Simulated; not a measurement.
Species: Md. Configuration: [Rn] 5f13 7s2.

Method: Dirac Kohn-Sham, B86b exchange with PBE correlation, spin-unpolarised, spherical densities, finite nucleus; open shells fill j = l - 1/2 first; Fermi nuclear charge, rms radius 5.89 fm (estimated from 0.836 A^(1/3) + 0.57 fm); computed with a radial shooting solver on a logarithmic mesh with Libxc functionals.

Energy parts (hartree):
total: -35813.2699
kinetic: 46427.3368
electron-nucleus: -94852.7197
Hartree: 13186.2387
exchange-correlation: -574.1258

Orbitals (lengths in bohr, moments of r in powers of bohr; <r^-3> diverges for s and p1/2):
orbital  occ.  eigenvalue (hartree)  <r^-3>      <r^2>
1s1/2       2             -5357.093       -  0.0001990
2s1/2       2             -1037.854       -   0.002882
2p1/2       2             -1005.762       -   0.001934
2p3/2       4             -779.4164   49890   0.003088
3s1/2       2             -269.4388       -    0.01874
3p1/2       2             -254.3592       -    0.01663
3p3/2       4             -200.9472   12900    0.02264
3d3/2       4             -177.2137    2318    0.01678
3d5/2       6             -167.0329    1679    0.01835
4s1/2       2             -72.12699       -    0.08528
4p1/2       2             -65.05241       -    0.08393
4p3/2       4             -50.48946    3585     0.1094
4d3/2       4             -39.32934   616.8     0.1062
4d5/2       6             -36.75896   433.0     0.1139
4f5/2       6             -22.05362   112.9     0.1025
4f7/2       8             -21.33537   104.2     0.1060
5s1/2       2             -16.57233       -     0.3470
5p1/2       2             -13.62397       -     0.3685
5p3/2       4              -9.82402   928.7     0.4813
5d3/2       4              -5.50968   137.4     0.5795
5d5/2       6              -4.94991   94.41     0.6259
6s1/2       2              -2.25192       -      1.702
6p1/2       2              -1.37497       -      2.138
6p3/2       4              -0.80599   125.3      3.191
5f5/2       6              -0.23633   13.09      1.433
5f7/2       7              -0.15782   11.54      1.597
7s1/2       2              -0.15133       -      16.53

The highest occupied level is 7s1/2 at -4.118 eV. The density falls to 0.001 e/bohr^3 at r = 4.99 bohr. The electron density at the nucleus is 1.328e+07 e/bohr^3. For comparison, the ionisation energy in NIST's Atomic Spectra Database is 6.6 eV (semi-empirical). In exact Kohn-Sham theory the highest level is minus the ionisation energy, but local and semilocal functionals leave it too shallow, through self-interaction and a potential that decays too fast; potentials with the right tail come closer.

Beside tabulated values, note that spin-unpolarised runs miss the spin-polarisation part of the exchange energy of open shells.

Cost: the run behind this took 0.2 s on one thread (processor not recorded).
